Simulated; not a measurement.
```xyz
12

F     1.0056   -2.2787    0.6256
C     0.8838   -0.9394    0.3139
Si   -0.2987    0.2146    1.2730
C    -0.5331    1.1942   -0.3286
Si    0.0058   -0.3512   -1.2777
H     1.8852   -0.4829    0.3321
H    -1.5415   -0.5038    1.6568
H     0.2447    0.9391    2.4540
H    -1.5274    1.5869   -0.5343
H     0.1927    2.0057   -0.4219
H    -1.1532   -1.2252   -1.5952
H     0.8360   -0.1593   -2.4978
```

Charge 0, multiplicity 1.

**Question.** List the ωB97M-V/def2-TZVPP orbital energies in eV. (An estimate is asked.)

**Answer.** The program gave: Occupied: -1807.05, -1807.05, -677.14, -282.96, -281.14, -148.13, -148.13, -102.25, -102.24, -102.24, -102.24, -102.24, -102.23, -35.98, -23.37, -21.21, -17.43, -17.36, -16.41, -14.91, -14.88, -14.26, -13.38, -12.05, -11.88, -10.97, -10.68, -9.86. Lowest empty: 1.23, 2.03, 2.44, 2.86, 3.06, 3.17, 3.50, 3.69.

Wall time of a run on this molecule (12 atoms): wB97M-V/def2-TZVPP single point, 6 s. It ran on 4 threads of Intel Xeon 6975P-C. The host was shared with other jobs. The program was a development build.
